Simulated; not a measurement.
Input (CCSD(T)/STO-3G):

Input:
```yaml
crystal:
  periodic: [false, false, false]
  atoms:
    - {symbol: Zn, position_ang: [0.08062821, 0.01543107, 0.04053830]}
    - {symbol: H, position_ang: [-1.05266009, -1.14082203, -0.57371648]}
    - {symbol: H, position_ang: [-1.36618618, 0.67788989, -0.64243240]}
basis:
  gaussian:
    orbitals: STO-3G
magnetization: {spin_polarized: true, initial_magnetization: 2}
correlation: {method: ccsd_t, electrons: outside_noble_gas}
```

End of the output:

```
determinant -47849.11369183 eV, -1758.4224948807 hartree, with no singles and doubles
determinant -47849.08533977 eV, -1758.4214529616 hartree, with singles and doubles -47851.99022892 eV, -1758.5282056691 hartree
determinant -47848.99925596 eV, -1758.4182894400 hartree, with no singles and doubles
determinant -47848.99703320 eV, -1758.4182077551 hartree, with no singles and doubles
determinant -47848.99040969 eV, -1758.4179643456 hartree, with singles and doubles -47851.02064951 eV, -1758.4925742829 hartree
determinant -47848.97043173 eV, -1758.4172301691 hartree, with singles and doubles -47851.97612691 eV, -1758.5276874294 hartree
determinant -47848.94103087 eV, -1758.4161497072 hartree, with singles and doubles -47851.97183013 eV, -1758.5275295258 hartree
determinant -47848.93493164 eV, -1758.4159255649 hartree, with singles and doubles -47852.38360491 eV, -1758.5426619700 hartree
determinant -47848.93421536 eV, -1758.4158992420 hartree, with singles and doubles -47852.37649567 eV, -1758.5424007100 hartree
determinant -47848.82357141 eV, -1758.4118331517 hartree, with singles and doubles -47850.68038145 eV, -1758.4800696622 hartree
determinant -47845.18048077 eV, -1758.2779520401 hartree, with no singles and doubles
9 core orbitals not correlated
reference -47852.30351172 eV, -1758.5397185994 hartree; 8, 6 occupied and 3, 5 virtual orbitals, 192 factors
second order -1.11747033 eV of doubles, -0.00000000 eV of singles
coupled cluster: 0.04 GiB planned
cycle   1  -1.81801066 eV  change    3.5e-8 eV  update   8.0e-6
cycle   2  -1.81801099 eV  change   -3.3e-7 eV  update   7.7e-6
cycle   3  -1.81801059 eV  change    4.0e-7 eV  update   7.2e-6
cycle   4  -1.81800925 eV  change    1.3e-6 eV  update   7.0e-6
cycle   5  -1.81800571 eV  change    3.5e-6 eV  update   6.9e-6
cycle   6  -1.81800445 eV  change    1.3e-6 eV  update   6.6e-6
cycle   7  -1.81800310 eV  change    1.4e-6 eV  update   6.1e-6
cycle   8  -1.81799975 eV  change    3.3e-6 eV  update   5.8e-6
cycle   9  -1.81799186 eV  change    7.9e-6 eV  update   5.6e-6
cycle  10  -1.81798578 eV  change    6.1e-6 eV  update   4.9e-6
cycle  11  -1.81798317 eV  change    2.6e-6 eV  update   4.0e-6
cycle  12  -1.81797907 eV  change    4.1e-6 eV  update   3.1e-6
coupled cluster: 0.04 GiB planned
perturbative correction -0.00609417 eV, -0.0002239567 hartree
Total energy: -47854.12758496 eV, -1758.6067520547 hartree
```

The spin state was set by rule; other spins were not relaxed.
